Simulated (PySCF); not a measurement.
Species: C6H10N (doublet state).
Z-matrix (Å and degrees, GFN2-xTB geometry), rows numbered from 1:
```
C 
N   1  1.3665
C   2  1.4552  1  121.47
C   3  1.5062  2  110.16  1  -101.56
C   4  1.3419  3  120.01  2   -98.87
C   4  1.4506  3  119.23  2    76.45
C   6  1.3318  4  126.68  3    -0.06
H   1  1.0728  2  117.63  3   -40.93
H   1  1.0708  2  118.53  3   161.50
H   2  1.0116  1  114.75  3  -141.32
H   3  1.0959  2  108.06  1   138.86
H   3  1.0905  2  108.61  1    21.10
H   5  1.0767  4  121.89  3    -4.68
H   5  1.0766  4  121.64  3   175.58
H   6  1.0835  4  114.38  3   179.64
H   7  1.0753  6  123.17  4    -1.40
H   7  1.0769  6  120.85  4  -179.45
```

The hyperfine couplings belong to this conformer and change with its torsions.

Identity: `[CH2]NCC(=C)C=C` [radical].

Level of theory: UKS B3LYP, pcH-1 on C H N, non-relativistic, mean-field spin-orbit, GIAO (PySCF). One conformer (not necessarily the lowest) at the GFN2-xTB geometry, without solvent, vibrations or thermal averaging. The geometry wasn't refined by DFT: couplings that depend on bond lengths, twists or pyramidal angles can differ widely from those at the functional's own minimum. No stability test was run, so a lower SCF solution isn't excluded.

Largest spin populations (Mulliken): C1 (+0.82), N2 (+0.18) and C5 (+0.09). The angles at C1 add up to 356.0°, so it is nearly planar; its axial dipolar tensor and the negative couplings of its protons fit spin in a p orbital normal to that plane.

McConnell's relation a(H) = Q·ρ ties the coupling of a proton on a planar π carbon to the spin population of that carbon. What Q do the computed values give?

| H | C | ρ(C) | a(H) (G) | a/ρ (G) |
| --- | --- | --- | --- | --- |
| H8 | C1 | +0.816 | -11.44 | -14.0 |
| H9 | C1 | +0.816 | -17.27 | -21.2 |
| H13 | C5 | +0.089 | -1.70 | -19.2 |
| H14 | C5 | +0.089 | -1.52 | -17.1 |

A least-squares line through the origin gives Q = -17.6 G with Mulliken populations. In every row coupling and population have opposite signs.

Couplings in gauss use g_iso = 2.0028.

Time and hardware: the PySCF run behind this (17 atoms in its input) took 95 s (wall time) on one thread of Arm Neoverse N1, with a peak memory of 1 GiB. The host was shared, so the time is rough.
